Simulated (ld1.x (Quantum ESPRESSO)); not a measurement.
**actinium (Ac): one change to a TM potential, before and after**

| Quantity | Value |
| --- | --- |
| Element | Ac (Z = 89) |
| Generator | ld1.x (Quantum ESPRESSO) 7.5 |
| Type | norm-conserving Troullier–Martins (Kleinman–Bylander form) |
| Functional | PBE |
| Relativity | scalar-relativistic |
| Frozen core | [Xe] 4f14 5d10 6s2 |
| Valence charge | 9 |
| Reference configuration | 6p6 6d1.5 7s1.5 7p0 |
| Partial waves | 6p (bound): rc 2.15 bohr; 6d (bound): rc 3.50 bohr; 5f channel at 0.45 Ry: rc 2.95 bohr; 7s (bound): rc 3.50 bohr |
| Local potential | the s channel |
| Core correction | none |

Change: wave 7s (bound): rc 3.50 bohr becomes 7s (bound): rc 3.28 bohr.

Cutoffs: the cutoffs (Ry, on a coarse ladder) from which the occupation-weighted sum of valence levels, in a spherical-Bessel basis at the reference potential, stays within 10 and 1 mRy of its value at 400 Ry; they do not see the model core or the augmentation charge, which bear on the density cutoff. Errors are all-electron minus pseudo energies relative to the spin-unpolarised reference configuration.

Q: What does the change do?

A: The potential gets neither clearly harder nor softer (35 Ry and 45 Ry → 35 Ry and 45 Ry); of the 7 tests that both files solve, the error grows in 3 and shrinks in 2 by more than 15 % and 0.3 meV (median size 2.2 → 3.3 meV); neither file shows a bound ghost.

```csv
quantity,base,changed
"cutoff, loose",35 Ry,35 Ry
"cutoff, tight",45 Ry,45 Ry
bound ghosts,none,none
"error for 6p6 6d1 7s2 7p0, meV [ΔE -0.86 eV]",-1.6,-0.8
"error for 6p6 6d1 7s1 7p0, meV [ΔE 5.40 eV]",+2.0,+3.3
"error for 6p6 6d1 7s0 7p0, meV [ΔE 16.65 eV]",+2.2,+2.6
"error for 6p6 6d1 7s1 7p1, meV [ΔE 1.98 eV]",-266,-248
"error for 6p6 6d2 7s1 7p0, meV [ΔE 0.89 eV]",-4.8,-4.2
"error for 6p6 6d1 7s1.5 7p0, meV [ΔE 1.68 eV]",+0.3,+1.1
"error for 6p5 6d1 7s2 7p0, meV [ΔE 23.46 eV]",-135,-90
s: phases at 3.78 bohr within 0.05 rad from the reference energy up to (Ry; the scan ends near 5),1.1,0.8
p: phases at 3.78 bohr within 0.05 rad from the reference energy up to (Ry; the scan ends near 5),-0.4,-0.4
d: phases at 3.78 bohr within 0.05 rad from the reference energy up to (Ry; the scan ends near 5),1.1,1.2
f: phases at 3.78 bohr within 0.05 rad from the reference energy up to (Ry; the scan ends near 5),0.8,0.8
```

Time and hardware: of two timed runs behind this, the shorter took 3 s of wall time and the longer 5.3 s, on one thread (processor not recorded).
